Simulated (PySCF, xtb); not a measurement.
Al2(mu-OMe)2(Cl)4 (C₂H₆Al₂Cl₄O₂), SMILES C[O][Al]([Cl])[Cl].C[O][Al]([Cl])[Cl] (of the two monomers; the molecule is their bridged dimer), neutral, multiplicity 1.

xtb with GFN2-xTB at its own geometry gives an orbital gap of 6.53 eV and a dipole moment of 0.07 D.

Coordinates come from a PBE-D3(BJ)/def2-SVP optimisation. The isomer is the one that the SMILES or the coordinates give; other isomers of the formula were not compared. One conformer was computed; it need not be the lowest.

Problem. What does PySCF with M06-2X/def2-SVP give? (An estimate is asked for; the answer gives what the named calculation found.)

Solution. gap 10.70 eV (levels -10.24 and 0.47 eV), dipole 0.00 D.
